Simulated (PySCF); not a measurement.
Ionisation energy of Es⁸⁷⁺ by level of theory

Es⁸⁷⁺ [Ne] 3s2 (1S) → Es⁸⁸⁺ [Ne] 3s1 (2S), as a difference of total energies. All numbers are calculated (PySCF 2.14, the spin-free X2C one-electron Hamiltonian (Gaussian nucleus), in an even-tempered Gaussian basis (16 s from 35 bohr⁻², ratio 2.5; 13 p from 45 bohr⁻², ratio 2.5; 4 d from 160 bohr⁻², ratio 2.7; 4 f from 240 bohr⁻², ratio 2.7)). Correlated levels: outer shells: 1s2 frozen; virtual orbitals above 40 to 60 times the deepest correlated orbital energy dropped. The calculations carry no spin-orbit coupling.

```tsv
method	ionisation energy (eV)
UHF	14478.9
LDA	14484.9
PBE	14494.1
PBE0	14490.6
r2SCAN	14478.8
PW91	14495.4
M06-L	14476.8
MP2 (outer shells)	14481.9
SCS-MP2 (outer shells)	14482.2
```

Question: How much does correlation contribute at MP2 (outer shells)?

Answer: 14481.9 − (14478.9) = 3.0 eV, measured against UHF.

Breit and QED terms and the two-electron picture change are absent.

For comparison: 14460 ± 250 eV (theoretical estimate listed by NIST; NIST Atomic Spectra Database, ionization energies).
